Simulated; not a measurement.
No1.5+, configuration [Rn] 5f14 7s(up 0.5, down 0) (fractional occupations, a model configuration).

Method: scalar-relativistic Kohn-Sham, r2SCAN, spin-polarised, spherical densities, finite nucleus; meta-GGA in the generalised Kohn-Sham scheme; Fermi nuclear charge, rms radius 5.9 fm (estimated from 0.836 A^(1/3) + 0.57 fm); computed with a radial shooting solver on a logarithmic mesh with Libxc functionals.

Energy parts (hartree):
| part | energy |
|---|---|
| total | -36545.6465 |
| kinetic | 45166.0881 |
| electron-nucleus | -94512.2476 |
| Hartree | 13371.9368 |
| exchange-correlation | -571.4239 |

Orbitals (lengths in bohr, moments of r in powers of bohr; <r^-3> diverges for s and p1/2):
\begin{tabular}{lrrr}
orbital & occ. & eigenvalue (hartree) & <r^-3> \\ \hline
1s up & 1 & -5516.300 & - \\
1s down & 1 & -5516.300 & - \\
2s up & 1 & -1076.526 & - \\
2s down & 1 & -1076.526 & - \\
2p up & 3 & -856.9068 & 74760 \\
2p down & 3 & -856.9067 & 74760 \\
3s down & 1 & -281.2559 & - \\
3s up & 1 & -281.2559 & - \\
3p down & 3 & -221.5233 & 18940 \\
3p up & 3 & -221.5232 & 18940 \\
3d down & 5 & -177.6892 & 1884 \\
3d up & 5 & -177.6892 & 1884 \\
4s up & 1 & -76.28048 & - \\
4s down & 1 & -76.28032 & - \\
4p up & 3 & -56.81135 & 5260 \\
4p down & 3 & -56.81113 & 5260 \\
4d up & 5 & -40.01972 & 487.1 \\
4d down & 5 & -40.01950 & 487.1 \\
4f up & 7 & -23.28456 & 112.6 \\
4f down & 7 & -23.28443 & 112.6 \\
5s down & 1 & -17.94086 & - \\
5s up & 1 & -17.94078 & - \\
5p down & 3 & -11.70528 & 1359 \\
5p up & 3 & -11.70511 & 1359 \\
5d down & 5 & -5.89383 & 106.8 \\
5d up & 5 & -5.89383 & 106.8 \\
6s down & 1 & -2.79475 & - \\
6s up & 1 & -2.79461 & - \\
6p up & 3 & -1.37629 & 195.5 \\
6p down & 3 & -1.37452 & 196.7 \\
5f up & 7 & -0.62003 & 13.22 \\
5f down & 7 & -0.61886 & 13.26 \\
7s up & 0.5 & -0.47123 & - \\
7s down & 0 & -0.43313 & - \\
\end{tabular}

The highest occupied level is 7s up at -12.823 eV. Spin moment in Bohr magnetons: 0.5.

Timing: the calculation behind this took 0.45 s of wall time on one thread (processor not recorded).
